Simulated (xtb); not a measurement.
HO3S, charge -1, singlet, at a GFN2-xTB geometry (a state made from the parent by changing its charge).

Input for xtb:
```
$ xtb mol.xyz --gfn 2 --chrg -1 --etemp 5000 --json

# file mol.xyz
5

O     -0.30337657     1.37094129     0.14916757
S     -0.22682072    -0.02602722    -0.35122204
O     -0.98528832    -0.96344190     0.49967529
O      1.51716200    -0.40113072    -0.00777511
H      1.80115449     0.36548603     0.49101065
```

Q: What is the computed HOMO-LUMO gap (GFN2-xTB (xtb 6.7.1))?

A: 5.43 eV

Q: Estimate the total energy (a free energy at this electronic temperature) that GFN2-xTB returns for this input.

A: -16.1955 Eh

Q: What is the computed partial charges in atom order (GFN2-xTB)?

A: O1 -0.65, S2 0.64, O3 -0.62, O4 -0.63, H5 0.26
